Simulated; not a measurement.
Values are calculated unless marked as measured or tabulated.
All-electron atom: Lr94+ in [He] 2s2 2p5. Level of theory: scalar-relativistic Kohn-Sham, LB94 model potential, spin-polarised, spherical densities, finite nucleus; open shells are filled with parallel spins first (spin-orbit coupling, left out, can overturn this in heavy ions); Fermi nuclear charge, rms radius 5.95 fm (estimated from 0.836 A^(1/3) + 0.57 fm) (a radial shooting solver on a logarithmic mesh with Libxc functionals).

Normalised radial functions P(r) = r R(r), r in bohr:

r          1s down    2s up  2p down
0.0007777   3.5654   1.4518   0.0423
0.001021    4.1744   1.6865   0.0646
0.001351    4.8665   1.9439   0.0997
0.001787    5.6086   2.2041   0.1535
0.002346    6.3471   2.4378   0.2326
0.003104    7.0734   2.6227   0.3550
0.004074    7.6715   2.6975   0.5310
0.00539     8.0726   2.5954   0.7945
0.007132    8.1328   2.2252   1.1685
0.009362    7.7540   1.5277   1.6606
0.01239     6.8524   0.4149   2.3069
0.01639     5.4813  -1.0528   3.0610
0.02151     3.8916  -2.6262   3.7976
0.02846     2.3070  -4.0225   4.3718
0.03736     1.1171  -4.7130   4.5160
0.04943     0.3944  -4.4188   4.0503
0.06541     0.0939  -3.2238   3.0011
0.08585     0.0142  -1.7772   1.7608
0.1136      0.0010  -0.6609   0.7314
0.1491      0.0000  -0.1579   0.2042

1s down: eigenvalue -165522 eV, 0 radial nodes, <r> = 0.0114 bohr, 90 % of the charge inside 0.0214 bohr. 2s up: eigenvalue -40772 eV, 1 radial node at r = 0.0135 bohr, <r> = 0.0472 bohr, 90 % of the charge inside 0.0740 bohr. 2p down: eigenvalue -34489 eV, 0 radial nodes, <r> = 0.0453 bohr, 90 % of the charge inside 0.0742 bohr.

The run behind this took 0.1 s of wall time on one thread (processor not recorded).
